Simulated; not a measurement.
Coupled-cluster diagnostics for Ge2C3.

Geometry of the singlet (PBE-D4/def2-SVP):

```xyz
5

Ge    0.086    1.011   -1.307
Ge   -1.460   -0.603    0.491
C     0.055    0.750    0.721
C     0.307   -0.858   -0.506
C     1.012   -0.301    0.601
```

Correlated methods freeze 21 core orbitals; core or outer-core shells of Ge are correlated, in sets that lack core-valence functions. Another isomer (singlet) lies 1.99 eV lower at PBE0-D4/def2-TZVP; other spin states weren't run for this one.

Estimate the CCSD(T) correlation energy, the shares of MP2 and (T), T1 and the reference's ⟨S²⟩ for: charge 0, singlet, own geometry in def2-TZVPP; and the rough time on 4 threads of Arm Neoverse V2 on a shared host.


| state | basis | correlation (eV) | MP2 share (%) | (T) share (%) | T1 | ⟨S²⟩ (pure) | wall time | remarks |
| --- | --- | --- | --- | --- | --- | --- | --- | --- |
| charge 0, singlet, own geometry | def2-TZVPP | -26.703 | 95.3 | 6.8 | 0.032 | 0.00 (0.00) | 24 s | large T1 (0.032), restricted SCF unstable |
Customary marks for T1 are 0.02 (closed shells), 0.045 (open shells) and about 0.05 (3d metals). T1 exceeds 0.02 in 1 of 1 rows and 0.045 in 0; the higher it lies, the less the single-reference result can be trusted.
